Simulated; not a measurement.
Values are calculated unless marked as measured or tabulated.
All-electron atom: Nd4+ in [Kr] 4d10 4f2 5s2 5p5.75 6p0.25 (fractional occupations, a model configuration). Level of theory: Dirac Kohn-Sham, exchange-only B88, spin-unpolarised, spherical densities, finite nucleus; open shells fill j = l - 1/2 first; Fermi nuclear charge, rms radius 4.9123 fm (a radial shooting solver on a logarithmic mesh with Libxc functionals).

X-ray form factor f0, the Fourier transform of the density (f0(0) = 56):

sin(theta)/lambda (1/angstrom),f0 (electrons)
0.05,55.347
0.1,53.543
0.15,50.951
0.2,47.951
0.25,44.848
0.3,41.855
0.4,36.610
0.5,32.395
0.6,28.920
0.8,23.432
1,19.594
1.25,16.512
1.5,14.301
2,10.497

Time and hardware: the run behind this needed 0.14 s (wall time) on one thread of Arm Neoverse V2. The host was shared, so the time is rough.
